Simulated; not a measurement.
The numbers below are computed, except where a source is named.
Species: Pa. Configuration: [Rn] 5f2 6d1 7s2.

Code: a radial shooting solver on a logarithmic mesh with Libxc functionals. Model: Dirac Kohn-Sham, PBE, spin-unpolarised, spherical densities, finite nucleus; open shells fill j = l - 1/2 first; Fermi nuclear charge, rms radius 5.6995 fm.

Energy parts (eV):
total: -742501.61
kinetic: 902879.78
electron-nucleus: -1910307.94
Hartree: 277685.75
exchange-correlation: -12759.19

Orbitals (lengths in bohr, moments of r in powers of bohr; r(90%) holds 90 % of the orbital's charge):
| orbital | occ. | eigenvalue (eV) | <r^4> | r(90%) | <r^2> | <r> |
|---|---|---|---|---|---|---|
| 1s1/2 | 2 | -112628.4 | 2.080e-07 | 0.0257 | 0.0002703 | 0.01388 |
| 2s1/2 | 2 | -20948.42 | 0.00002838 | 0.0909 | 0.003988 | 0.05750 |
| 2p1/2 | 2 | -20212.08 | 0.00001626 | 0.0788 | 0.002751 | 0.04661 |
| 2p3/2 | 4 | -16587.12 | 0.00003017 | 0.0922 | 0.003918 | 0.05669 |
| 3s1/2 | 2 | -5267.099 | 0.001010 | 0.221 | 0.02579 | 0.1496 |
| 3p1/2 | 2 | -4928.036 | 0.0008572 | 0.213 | 0.02317 | 0.1406 |
| 3p3/2 | 4 | -4095.335 | 0.001346 | 0.238 | 0.02931 | 0.1588 |
| 3d3/2 | 4 | -3548.922 | 0.0008546 | 0.213 | 0.02203 | 0.1370 |
| 3d5/2 | 6 | -3378.943 | 0.0009730 | 0.220 | 0.02367 | 0.1424 |
| 4s1/2 | 2 | -1331.251 | 0.02065 | 0.467 | 0.1200 | 0.3258 |
| 4p1/2 | 2 | -1178.158 | 0.02107 | 0.470 | 0.1198 | 0.3242 |
| 4p3/2 | 4 | -962.3256 | 0.03182 | 0.521 | 0.1476 | 0.3605 |
| 4d3/2 | 4 | -715.8984 | 0.03370 | 0.531 | 0.1476 | 0.3579 |
| 4d5/2 | 6 | -676.0707 | 0.03781 | 0.546 | 0.1566 | 0.3688 |
| 4f5/2 | 6 | -352.5616 | 0.04149 | 0.559 | 0.1518 | 0.3597 |
| 4f7/2 | 8 | -342.2958 | 0.04389 | 0.567 | 0.1563 | 0.3651 |
| 5s1/2 | 2 | -292.4269 | 0.3823 | 0.965 | 0.5218 | 0.6831 |
| 5p1/2 | 2 | -233.4755 | 0.4631 | 1.01 | 0.5690 | 0.7118 |
| 5p3/2 | 4 | -183.2952 | 0.7064 | 1.13 | 0.7023 | 0.7910 |
| 5d3/2 | 4 | -96.6972 | 1.239 | 1.30 | 0.9034 | 0.8917 |
| 5d5/2 | 6 | -89.2964 | 1.408 | 1.34 | 0.9622 | 0.9201 |
| 5f5/2 | 2 | -2.3881 | 31.72 | 2.67 | 3.331 | 1.604 |
| 5f7/2 | 0 | -1.6990 | 42.74 | 2.82 | 3.704 | 1.677 |
| 6s1/2 | 2 | -45.0885 | 9.448 | 2.15 | 2.563 | 1.515 |
| 6p1/2 | 2 | -28.2667 | 15.73 | 2.45 | 3.248 | 1.699 |
| 6p3/2 | 4 | -20.1537 | 27.25 | 2.81 | 4.241 | 1.940 |
| 6d3/2 | 1 | -2.5534 | 315.7 | 5.14 | 12.65 | 3.248 |
| 6d5/2 | 0 | -2.1012 | 423.2 | 5.53 | 14.52 | 3.472 |
| 7s1/2 | 2 | -4.0986 | 594.5 | 6.09 | 19.58 | 4.162 |
| 7p1/2 | 0 | -1.5544 | 2033 | 8.29 | 35.00 | 5.523 |
| 7p3/2 | 0 | -1.0175 | 3844 | 9.70 | 47.94 | 6.459 |

The highest occupied level is 5f5/2 at -2.388 eV. The density falls to 0.001 e/bohr^3 at r = 5.42 bohr. The electron density at the nucleus is 5.723e+06 e/bohr^3. For comparison, the ionisation energy in NIST's Atomic Spectra Database is 5.9 eV (semi-empirical). In exact Kohn-Sham theory the highest level is minus the ionisation energy, but local and semilocal functionals leave it too shallow, through self-interaction and a potential that decays too fast; potentials with the right tail come closer.

Beside tabulated values, note that spin-unpolarised runs miss the spin-polarisation part of the exchange energy of open shells.

The run behind this took 0.24 s on one thread (processor not recorded).
